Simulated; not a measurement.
Consider the redistribution: `F[Si](Cl)(Cl)O[SiH3]` + `[CH3][GaH][SiH3]` → `F[SiH](Cl)O[SiH3]` + `[CH3][Ga]([SiH3])[Cl]`.

Computed with an electronic-structure code on PBE0-D4/def2-TZVP structures; ΔE is electronic, products minus reactants. CCSD(T)/CBS is the MP2 limit (def2-TZVPP, def2-QZVPP) plus CCSD(T) − MP2 in def2-TZVPP, frozen cores. DFT in def2-TZVPP. For Ga outer-core shells are correlated without core-valence functions, which leaves a few kJ/mol of doubt a bond. Scalar relativity is left out up to krypton. Each species was taken in one conformer, which may not be the lowest.

| level | ΔE (kJ/mol) | difference from CCSD(T)/CBS |
| --- | --- | --- |
| LDA (SPW92) | -40.8 | 7.9 |
| PBE0-D4 | -45.4 | 3.3 |
| r2SCAN0-D4 | -46.1 | 2.6 |
| CAM-B3LYP-D4 | -48.2 | 0.5 |
| B2PLYP | -52.7 | -4.0 |
| revPBE | -50.2 | -1.5 |
| HF/def2-SVP | -66.8 | -18.1 |
| HF/def2-TZVPP | -59.4 | -10.7 |
| SCS-MP2/def2-TZVPP | -51.7 | -3.0 |
| MP2/CBS(def2) | -48.7 | 0.0 |
| CCSD(T)/CBS | -48.7 | 0 |

Largest T1 diagnostic among the species: 0.012.

The D4 term adds +4.9 kJ/mol with B3LYP and +2.5 kJ/mol with PBE0; it sums over pairs of atoms, weighted by their polarisabilities, and B3LYP, whose exchange is more repulsive, gets the larger term. In def2-TZVPP, CCSD(T) changes the Hartree–Fock value by +10.0 kJ/mol (the triples alone add +0.7 kJ/mol) and MP2 changes it by +10.0 kJ/mol. At CCSD(T), def2-SVP lies −10.4 kJ/mol from the extrapolated value and def2-TZVPP −0.7 kJ/mol.

CCSD(T)/CBS has its own doubt, a few kJ/mol and more with outer-core shells, so smaller differences from it don't rank the levels.

B3LYP here is the variant with VWN-RPA as its local correlation; programs differ in this.

Wall-clock times of runs on species here (9 to 10 atoms): PBE0-D4/def2-TZVPP single point (4 runs), 2.8 to 5 s each; B3LYP-D4/def2-TZVPP single point (4 runs), 4.1 to 7.5 s each; MP2/def2-QZVPP single point (4 runs), 15 to 31 s each; PBE0-D4/def2-TZVP vibrational analysis (4 runs), 1.7 to 3.1 min each. They ran on 2 to 4 threads of various Arm Neoverse and Intel Xeon processors (where recorded). Some hosts were shared with other jobs. The program was a development build.
